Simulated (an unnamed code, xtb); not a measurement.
One start relaxed at several levels (xtb for GFN2-xTB, else the unnamed code in def2-TZVP with def2 ECPs; the unnamed code runs restricted): WO2Cl2, start shape: trigonal monopyramidal, Cl at the apex.

```xyz
5

W     -0.1616    -0.4450    -0.2930
Cl     0.6781     1.3349     1.5805
Cl    -0.3050     1.5539    -2.1279
O     -1.8427    -0.9069     0.8992
O      1.6311    -1.5371    -0.0589
```
Charge 0, spin multiplicity 1.

Bonds are judged by distance (1.2 times the sum of covalent radii, 1.32 for bridging hydrogen, 1.5 where pieces are held stiffly; atoms across a flat four-ring of two O, N, S or halogen bridges, and doubly bridged s-block atoms, are not joined).

```tsv
level	first stationary point	lowering from it (kcal/mol)	final structure	point group	Cl–W bonds (Å)	O–W bonds (Å)	lowest mode (cm⁻¹)	rough cost (core-s, shared machine)
GFN2-xTB	minimum	0.0	same bonds, tetrahedral	C2v	2.171	1.675	119	-
PBE	minimum	0.0	same bonds, tetrahedral	C2v	2.267	1.716	111	70
B3LYP (VWN5)	minimum	0.0	same bonds, tetrahedral	C2v	2.273 to 2.274	1.704	114	100
```

Spin–orbit coupling is left out, which matters for heavy atoms.
